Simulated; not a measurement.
Calculated with an electronic-structure code (gas phase, PBE0-D4/def2-TZVP geometries, no zero-point term in ΔE). CBS: MP2 limit from def2 TZ/QZ plus the TZ coupled-cluster correction, frozen cores. Functionals use def2-TZVPP. B3LYP here is the variant with VWN-RPA as its local correlation; programs differ in this. One conformer a species, not always the lowest.

Consider the formal exchange of groups at the Si–O bond: `OC(O)(O)O[SiH3]` + `OC([SiH3])S` → `OC([SiH3])([SiH3])S` + `OC(O)(O)O`.

Q: Is it downhill or uphill in electronic energy at CCSD(T)/CBS, and by how much? (An estimate is asked.)

A: the program gave: Uphill: ΔE = +17.8 kcal/mol.

Q: What do these levels give: PBE0-D4, B3LYP-D4, B2PLYP, CCSD(T)/def2-TZVPP, HF/def2-QZVPP, SCS-MP2/def2-QZVPP? (Estimate.)

A: the program gave: PBE0-D4 15.6, B3LYP-D4 18.2, B2PLYP 19.4, CCSD(T)/def2-TZVPP 17.9, HF/def2-QZVPP 25.2, SCS-MP2/def2-QZVPP 19.3 kcal/mol.

Largest T1 diagnostic among the species: 0.013.

From PBE to PBE0 (25 % exact exchange), in def2-TZVPP and without D4, ΔE moves by +1.2 kcal/mol. The D4 term adds −1.8 kcal/mol with B3LYP and −0.9 kcal/mol with PBE0; it sums over pairs of atoms, weighted by their polarisabilities, and B3LYP, whose exchange is more repulsive, gets the larger term. In def2-TZVPP, CCSD(T) changes the Hartree–Fock value by −6.8 kcal/mol (the triples alone add −1.2 kcal/mol) and MP2 changes it by −7.1 kcal/mol.

Wall-clock times of runs on species here (9 to 13 atoms): PBE0-D4/def2-TZVPP single point (4 runs), 3 to 4.8 s each; MP2/def2-QZVPP single point (4 runs), 26 to 38 s each; PBE0-D4/def2-TZVP relaxation (4 runs), 26 to 49 s each; CCSD(T)/def2-TZVPP single point (4 runs), 2.1 to 14 min each. They ran on 2 to 4 threads of Arm Neoverse V1 or Arm Neoverse V2. The hosts were shared with other jobs. The program was a development build.
